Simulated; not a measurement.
CH₄Cl₂OSi, SMILES `C[Si](O)(Cl)Cl`, relaxed with RKS PBE-D4/def2-SVP in the Gaussian-basis code of the program from a rough embedded geometry. The force threshold is 0.03 eV/Å; the program also tests the step.

Total charge 0; spin multiplicity 1.

Start:

```xyz
9

C     0.837    0.932    0.272
Si   -0.275   -0.421    0.028
O    -0.982   -0.469   -1.436
Cl    0.602   -2.247    0.230
Cl   -1.800   -0.460    1.394
H     1.290    0.964    1.319
H     0.314    1.933    0.205
H     1.639    0.974   -0.403
H    -1.625   -1.206   -1.608
```

```json
{"step": "1", "energy (eV)": "-36045.8482", "largest force (eV/Å)": "3.106", "largest move (Å)": "0.000"}
{"step": "2", "energy (eV)": "-36046.1418", "largest force (eV/Å)": "1.103", "largest move (Å)": "0.159"}
{"step": "3 (rejected)", "energy (eV)": "-36046.1026", "largest force (eV/Å)": "2.397", "largest move (Å)": "0.200"}
{"step": "4", "energy (eV)": "-36046.1971", "largest force (eV/Å)": "0.271", "largest move (Å)": "0.086"}
{"step": "5", "energy (eV)": "-36046.1996", "largest force (eV/Å)": "0.227", "largest move (Å)": "0.041"}
{"step": "6", "energy (eV)": "-36046.2000", "largest force (eV/Å)": "0.067", "largest move (Å)": "0.052"}
{"step": "7", "energy (eV)": "-36046.2008", "largest force (eV/Å)": "0.137", "largest move (Å)": "0.036"}
{"step": "8", "energy (eV)": "-36046.2013", "largest force (eV/Å)": "0.004", "largest move (Å)": "0.007"}
```

End:

```xyz
9

C     0.827    0.960    0.288
Si   -0.318   -0.483    0.066
O    -0.974   -0.401   -1.460
Cl    0.701   -2.281    0.312
Cl   -1.828   -0.454    1.498
H     1.280    0.940    1.298
H     0.270    1.909    0.166
H     1.637    0.921   -0.467
H    -1.596   -1.111   -1.698
```

Run time 10 s (4 threads of an Arm Neoverse V1 on a shared host); peak host memory 0.16 GiB.
